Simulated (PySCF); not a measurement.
A PySCF script (with the pyscf-properties extension) for the NMR shieldings of `ClC[C@H]1BCOC1`, C$_{4}$H$_{8}$BClO, on a GFN2-xTB geometry:

```python
import basis_set_exchange as bse
import numpy as np
from pyscf import gto, dft
from pyscf.prop import nmr

atoms = """
Cl   -2.845441    1.320193    0.390170
C    -1.872012   -0.142658    0.029677
C    -0.439144    0.016438    0.499174
B     0.559035   -1.195956    0.304689
C     1.896021   -0.516978   -0.161338
O     1.695559    0.896986   -0.095962
C     0.315999    1.170629   -0.197097
H    -1.923409   -0.282747   -1.050106
H    -2.365996   -0.971356    0.535344
H    -0.456634    0.228594    1.577473
H     0.356098   -2.330546    0.452857
H     2.797302   -0.741480    0.415363
H     2.123113   -0.803829   -1.203806
H     0.141173    2.147154    0.256066
H     0.013923    1.213546   -1.256453
"""
names = dict.fromkeys(["Cl", "C", "B", "O", "H"], "pcSseg-1")
basis = {el: gto.basis.parse(bse.get_basis(n, elements=[el], fmt="nwchem")) for el, n in names.items()}
mol = gto.M(atom=atoms, basis=basis, charge=0, verbose=0)
mf = dft.RKS(mol, xc="PBE0")
mf.grids.level = 2
mf.grids.alignment = dft.numint.BLKSIZE   # the property module wants whole blocks of grid points
mf.conv_tol = 1e-9
mf.kernel()

calc = nmr.RKS(mf)   # GIAO
C = mf.mo_coeff
Co = C[:, mf.mo_occ > 0]
resp = mf.gen_response(singlet=True, hermi=2)
def vind(x):   # induced exchange potential for any number of trial vectors
    d = np.einsum("pi,xij,qj->xpq", C, 2 * x.reshape(-1, C.shape[1], Co.shape[1]), Co, optimize=True)
    return np.einsum("xpq,pi,qj->xij", resp(d - d.transpose(0, 2, 1)), C, Co, optimize=True).ravel()
mo1, _ = nmr.rhf.solve_mo1(calc, with_cphf=vind)
sigma = calc.kernel(mo1)
for i, s in enumerate(sigma):   # ppm
    w = np.linalg.eigvalsh((s + s.T) / 2)
    print("%2d %-2s iso %8.1f  s11 %8.1f  s22 %8.1f  s33 %8.1f" % (i, mol.atom_pure_symbol(i), w.mean(), *w))
```

**Question.** What does it print?

**Answer.** 
```
 0 Cl iso    835.9  s11    643.7  s22    783.5  s33   1080.4
 1 C  iso    135.9  s11    105.0  s22    138.5  s33    164.2
 2 C  iso    131.2  s11    109.3  s22    124.6  s33    159.8
 3 B  iso      8.6  s11    -65.9  s22    -21.6  s33    113.3
 4 C  iso    106.5  s11     77.8  s22     98.4  s33    143.3
 5 O  iso    292.7  s11    214.4  s22    288.9  s33    374.7
 6 C  iso    106.9  s11     63.4  s22     96.9  s33    160.5
 7 H  iso     28.2  s11     22.7  s22     28.1  s33     33.7
 8 H  iso     27.3  s11     20.7  s22     27.2  s33     34.2
 9 H  iso     29.4  s11     25.5  s22     29.3  s33     33.4
10 H  iso     23.6  s11     16.9  s22     26.1  s33     27.9
11 H  iso     26.9  s11     22.7  s22     25.4  s33     32.7
12 H  iso     27.6  s11     22.8  s22     26.0  s33     34.0
13 H  iso     26.7  s11     21.6  s22     27.9  s33     30.4
14 H  iso     28.1  s11     22.3  s22     30.0  s33     31.9
```

These numbers come from an equivalent density-fitted implementation of the same equations, which agrees with the script to about 0.01 ppm for H and up to a few tenths of a ppm for heavy atoms, so last digits may differ.

Size and cost of the density-fitted run: 166 basis functions, 23 s wall time on 1 thread of an Arm Neoverse V2, shared host; peak memory 0.75 GiB.
